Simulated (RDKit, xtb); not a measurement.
System: 1,1-difluoro-2-methoxyethene, C₃H₄F₂O, net charge 0, singlet state. SMILES: C(F)(=COC)F

Atoms: C1, O2, C3, C4, F5, F6, H7, H8, H9, H10. Bonds: C1-O2, C1-H7, C1-H8, C1-H9, O2-C3, C3-C4, C3-H10, C4-F5, C4-F6.

Optimised bond lengths (Å) and angles (degrees) at several levels: MMFF94 with RDKit; GFN1-xTB with xtb; GFN2-xTB with xtb.

| coordinate | MMFF94 | GFN1-xTB | GFN2-xTB |
|---|---|---|---|
| C1-O2 | 1.425 | 1.415 | ? |
| C1-H7 | 1.094 | 1.091 | ? |
| C1-H8 | 1.095 | 1.097 | ? |
| C1-H9 | 1.095 | 1.097 | ? |
| O2-C3 | 1.369 | 1.368 | ? |
| C3-C4 | 1.334 | 1.322 | ? |
| C3-H10 | 1.080 | 1.086 | ? |
| C4-F5 | 1.349 | 1.320 | ? |
| O2-C1-H7 | 108.1 | 106.5 | ? |
| O2-C1-H8 | 110.8 | 111.1 | ? |

### Question
Complete the blanks.

### Answer

- C1-O2, GFN2-xTB: 1.411
- C1-H7, GFN2-xTB: 1.088
- C1-H8, GFN2-xTB: 1.094
- C1-H9, GFN2-xTB: 1.094
- O2-C3, GFN2-xTB: 1.355
- C3-C4, GFN2-xTB: 1.325
- C3-H10, GFN2-xTB: 1.082
- C4-F5, GFN2-xTB: 1.328
- O2-C1-H7, GFN2-xTB: 106.0
- O2-C1-H8, GFN2-xTB: 111.3
